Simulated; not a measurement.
Valence configurations of the rutherfordium ion Rf+ (all share [Rn]). Calculated with a radial shooting solver on a logarithmic mesh with Libxc functionals: scalar-relativistic Kohn-Sham, r2SCAN, spin-polarised, spherical densities, finite nucleus; open shells are filled with parallel spins first (spin-orbit coupling, left out, can overturn this in heavy ions); meta-GGA in the generalised Kohn-Sham scheme; Fermi nuclear charge, rms radius 5.95 fm (estimated from 0.836 A^(1/3) + 0.57 fm). Energies are relative to 5f14 6d1 7s2; eigenvalues in eV for spin up.

valence,E (eV),moment (Bohr magnetons),e(5f),e(6d),e(7p),e(7s)
5f14 6d1 7s2,0.000,1,-26.462,-9.670,-,-12.865
5f14 6d2 7s1,1.603,3,-24.852,-9.310,-,-12.917
5f14 6d0.5 7s2 7p0.5,1.737,1,-28.225,-10.711,-7.167,-13.744
5f14 7s2 7p1,3.559,1,-29.957,-,-7.929,-14.552
5f14 7s1.5 7p1.5,6.381,2,-30.802,-,-8.537,-15.348
5f13.5 6d1.5 7s2,8.763,2,-29.430,-10.570,-,-13.385
5f14 6d1 7p2,11.521,3,-30.021,-12.412,-8.582,-
5f14 7p3,15.681,3,-33.268,-,-9.708,-
5f13 6d2 7s2,18.302,3,-32.381,-11.436,-,-13.857
5f13 6d1 7s2 7p1,23.422,3,-36.053,-13.631,-8.250,-15.634

NIST lists [Rn] 5f14 6d1 7s2 as the ground configuration; this level of theory agrees among the configurations tried. The energies are those of spherical high-spin densities, not of single terms.

Run times: 10 timed runs behind this needed 0.25 to 0.32 s of wall time each (median 0.27 s), on one thread (processor not recorded).
